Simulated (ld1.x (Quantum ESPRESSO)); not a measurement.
## lawrencium (Lr): TM pseudisation with PBE, non-relativistic reference atom.

The input file (ld1.x (Quantum ESPRESSO) 7.5):

```
&input
   title='Lr', zed=103., rel=0, dft='PBE', iswitch=3,
   config='[Rn] 5f14 6d0 7s2 7p1',
   nld=4, rlderiv=2.15, eminld=-6.0, emaxld=5.0, deld=0.02
 /
 &inputp
   pseudotype=2, tm=.true., lloc=3,
   nlcc=.true., new_core_ps=.true.,
   file_pseudopw='Lr.UPF', file_wfcaegen='ae.wfc', file_wfcncgen='nc.wfc', file_beta='beta', file_chi='chi'
 /
4
6S  1  0   2.00   0.00  1.80  1.80  0.0
6P  2  1   6.00   0.00  1.60  1.60  0.0
6D  3  2   0.00   0.00  1.95  1.95  0.0
5F  4  3  14.00   0.00  0.85  0.85  0.0
 &test
   configts(1)='5f14 6s2 6p6 6d0 7s2 7p1'
 /
```

Command:

```bash
ld1.x < Lr.in > Lr.out
```

The program printed (shortened: banner, matrices, multipoles, cross overlaps and the repeated all-electron block are left out):

```
[... start of the log left out ...]

     Computing logarithmic derivative in   2.16310
     Computing the partial wave expansion
     R is outside the sphere for l=    0 j= 0.00
     R is outside the sphere for l=    1 j= 0.00
     R is outside the sphere for l=    2 j= 0.00
       no projector for channel:   3

     ---------------------- Testing the pseudopotential ----------------------

     Lr

     atomic number is103.00   valence charge is 25.00
     dft =PBE   lsd =0 sic =0 latt =0  beta=0.20 tr2=1.0E-14
     mesh =1301 r(mesh) = 101.01520 xmin = -7.00 dx = 0.01250

     n l     nl             e AE (Ry)        e PS (Ry)    De AE-PS (Ry)
     4 3     5F   1(14.00)       -1.92607       -0.17388       -1.75220  !
     1 0     6S   1( 2.00)       -3.53808       -4.17654        0.63846  !
     2 1     6P   1( 6.00)       -2.21752       -0.54738       -1.67014  !
     3 2     6D   1( 0.00)       -0.40870       -0.40870        0.00000
     2 0     7S   1( 2.00)       -0.36941       -0.36941        0.00000
     3 1     7P   1( 1.00)       -0.16921       -0.16921        0.00000

     eps = 6.9E+01  iter =201

     Etot =  -67125.862703 Ry,  -33562.931352 Ha, -913293.888558 eV
     Etotps =  -112.160753 Ry,     -56.080376 Ha,   -1526.024781 eV

     Ekin =     -14.979665 Ry,      -7.489833 Ha,    -203.808730 eV
     Encl =       0.000000 Ry,       0.000000 Ha,       0.000000 eV
     Ehrt =       0.000000 Ry,       0.000000 Ha,       0.000000 eV
     Ecxc =     -97.181087 Ry,     -48.590544 Ha,   -1322.216051 eV
     (Ecc =     -97.181087 Ry,     -48.590544 Ha,   -1322.216051 eV)

     ---------------------- End of pseudopotential test ----------------------
```

The run took about 2.6 s on one core of a shared server CPU.
